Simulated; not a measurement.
Reactions of CH5ClSi, SMILES `C[SiH2]Cl`.

Calculated with an electronic-structure code (gas phase, PBE0-D4/def2-TZVP geometries, no zero-point term in ΔE). CCSD(T)/CBS adds triple-zeta CCSD(T) − MP2 to the extrapolated MP2 energy (def2 sets, frozen cores). This one scheme is used for every species, atoms too. DFT in def2-TZVPP. B3LYP here is the variant with VWN-RPA as its local correlation; programs differ in this. Open shells (•) are unrestricted, without spin–orbit coupling. Spin–orbit coupling would lower the free atoms: a little for C, Cl, Si. For Se outer-core shells are correlated without core-valence functions, so the limit isn't a true one: a few kJ/mol of doubt a bond, and 10 to 20 or more in all where bonds break to atoms. Scalar relativity is left out up to krypton. One conformer a species, not always the lowest. Close contacts that the SMILES don't draw, and that count in the energies: Al···Cl 2.46 Å in `Cl[CH2][AlH][Cl]`.

| reaction | PBE0-D4 (kcal/mol) | B3LYP-D4 (kcal/mol) | MP2/CBS(def2) (kcal/mol) | B2PLYP (kcal/mol) | CCSD(T)/CBS(def2) (kcal/mol) |
| --- | --- | --- | --- | --- | --- |
| `C[SiH2]Cl` → HCl + `C[SiH]` | 82.4 | 79.0 | 85.8 | 79.6 | 80.3 |
| `C[SiH2]Cl` + `O=C[SeH]` → `C[SiH2][Se]C=O` + HCl | 8.1 | 9.2 | 8.0 | 10.0 | 8.2 |
| `C[SiH2]Cl` + `F[C](F)F`• → `C[SiH]Cl`• + `FC(F)F` | -16.1 | -15.2 | -17.3 | -15.3 | -16.2 |
| `C[SiH2]Cl` + `O[CH2][AlH][Cl]` → `C[SiH2]O` + `Cl[CH2][AlH][Cl]` | -9.4 | -10.1 | -12.4 | -11.2 | -11.7 |
| `C[SiH2]Cl` + `[SiH3][O][AlH][SiH3]` → `C[SiH2][AlH][O][SiH3]` + `[SiH3]Cl` | 3.5 | 3.4 | 3.4 | 3.7 | 3.5 |
| `C[SiH2]Cl` → C• + Cl• + 5 H• + Si• | 643.1 | 643.8 | 650.0 | 637.7 | 646.8 |
| `C[SiH2]Cl` + `C=CS` → `C=CS[SiH2]C` + HCl | 9.4 | 10.1 | 9.6 | 11.0 | 9.7 |
| `C[SiH2]Cl` + `N=CB(O)Cl` → `C[SiH2]B(O)Cl` + `N=CCl` | 38.1 | 39.4 | 42.9 | 40.8 | 41.5 |
| `C[SiH2]Cl` → Cl• + `C[SiH2]`• | 112.1 | 110.0 | 120.7 | 110.8 | 115.4 |
| `C[SiH2]Cl` + `[CH3]`• → `[CH2][SiH2]Cl`• + CH₄ | -3.7 | -4.3 | -2.8 | -3.8 | -3.5 |

Largest T1 diagnostic: 0.015, for `O=C[SeH]`.

Wall times of runs on species here (2 to 14 atoms): PBE0-D4/def2-TZVPP single point (23 runs), 0.2 to 4.2 s each on 2 to 4 threads; B3LYP-D4/def2-TZVPP single point (23 runs), 0.25 to 7 s each on 2 to 4 threads; CCSD(T)/def2-TZVPP single point (23 runs), 0.25 s to 7.1 min each on 2 to 4 threads, plus one NVIDIA H100 GPU for one of the runs; PBE0-D4/def2-TZVP vibrational analysis (19 runs), 1.5 s to 3.3 min each on 2 to 4 threads. They ran on various AMD EPYC, Arm Neoverse and Intel Xeon processors (where recorded). Some hosts and some GPUs were shared, so the times are rough. The program was a development build.
